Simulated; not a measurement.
Kinetic energies: the exact non-interacting value of the Kohn-Sham orbitals and orbital-free approximations, as 100 (|E| - |E exact|)/|E exact|, negative where the magnitude is too small. Species: At5+ [Hg]; V8+ [Ne] 3s2 3p3. All-electron calculation, non-relativistic Kohn-Sham, exchange-only PBE, spin-polarised, spherical densities, point nucleus. Program: a radial shooting solver on a logarithmic mesh with Libxc functionals. Every spin shell is full or empty, so the densities are truly spherical. Functionals are evaluated on that one density, not self-consistently.

functional          At5+      V8+
exact (hartree)  21260.5  920.414
Thomas-Fermi       -4.51    -6.89
von Weizsacker    -65.30   -43.91
TF + vW           +30.18   +49.20
TF + vW/9          -0.66    -0.66
TF + vW/5          +2.42    +4.33
APBEK              +0.06    +0.17
revAPBEK           +0.19    +0.48
Perdew 92          -0.65    -0.65
Pearson            -0.81    -1.43
PG1               +12.14   +22.25
DePristo-Kress     -0.19    -0.02
Ernzerhof          -0.46    -0.10

Time and hardware: of two timed runs behind this, the shorter took 0.1 s of wall time and the longer 0.23 s, on one thread (processor not recorded).
